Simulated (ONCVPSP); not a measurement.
# Ca: ONCV pseudisation with PBE, scalar-relativistic reference atom.

ONCVPSP 4.0.1 input, shortened (lines: element, Z, core and valence counts, functional; n l f; lmax; l rc ep ncon nbas qcut; lloc lpopt rc5 dvloc0; l nproj debl; icmod fcfact rcfact), PBE, scalar-relativistic:

```
  Ca 20.00    3    3        4      upf
    1    0    2.00
    2    0    2.00
    2    1    6.00
    3    0    2.00
    3    1    6.00
    4    0    1.75
    2
    0    2.10    0.00    4    9    6.40
    1    1.80    0.00    4    8    8.60
    2    2.25    0.28    4    7    4.30
    2    5    2.25    0.00
    0    3    1.10
    1    2    2.30
    2    0    3.50
    4    0.70    0.00
```

All-electron outer shells of the reference configuration (PBE, scalar-relativistic, ld1.x):

| shell | level (eV) | outermost node (bohr) | outermost maximum (bohr) |
| --- | --- | --- | --- |
| 3s | -48.68 | 0.45 | 0.99 |
| 3p | -29.59 | 0.42 | 1.04 |
| 4s | -5.00 | 1.43 | 3.33 |

**Question.** Is a potential produced?

**Answer.** No. ONCVPSP 4.0.1 stopped with "test_data: rc < rc(lloc) for l = 0. Not allowed.": the input breaks a rule of the program: no channel may have a smaller radius than the local channel.

Timing: the ONCVPSP run behind this lasted 0.01 s of wall time on one thread (processor not recorded).
